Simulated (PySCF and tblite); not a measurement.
C₄HF₂O₃ (charge -1), numbered as in [O:1]=[CH:2]/[C:3]([F:4])=[C:5](\[F:6])[C:7](=[O:8])[O-:9]. Search: ETKDG and KDG, MMFF94s, GFN2-xTB, 90 starts; geometries at GFN2-xTB. Weights use B3LYP-D3(BJ)/def2-SVP (IEF-PCM, water) energies plus GFN2-xTB zero-point and thermal terms (modes under about 100 cm⁻¹ blended into free rotors). Symmetry numbers and mirror images are counted. Conformers within 2 kcal/mol (GFN2-xTB free energy) were kept, 10 at most. GIAO shieldings: KT2/pcSseg-1 (IEF-PCM, water). Couplings: B3LYP/6-31G* with pcJ-1 on H, F (gas phase; spin-dipole term only for pairs with B, N, F, Si or P). H–H couplings come out 0.1 to 0.9 Hz lower than with pcJ-1 on all atoms. Shifts are against TMS (¹H), TMS (¹³C) at the same level. (PySCF 2.14, tblite 0.8.)

Torsions listed: O1–C2–C3–F4, F6–C5–C7–O8. Of a mirror pair one member is shown.

Two conformers hold nearly all the population. I: 4°, 105°; δ(C5) = 178.42 ppm. II: 180°, 103°; δ(C5) = 168.35 ppm. The average over the ensemble at 298.15 K is 175.77 ppm.

Task: What populations and free-energy difference follow from a two-state model?

Result: p(I) = (175.77 − 168.35)/(178.42 − 168.35) = 0.74, so K = p(II)/p(I) = 0.36 and G(II) − G(I) = −RT ln K = 0.61 kcal/mol. The weights computed directly are 73.7 % and 26.3 %.

The ion is treated without a counter-ion.


Conformer gaps in def2-SVP on xTB geometries can be 2 kcal/mol too large for S=O, P=O and other polar bonds.

Run time: the calculation behind this (10 atoms in its input) needed 3.2 min of wall time on one thread of AMD EPYC. The host was shared with other jobs, which can slow a run.
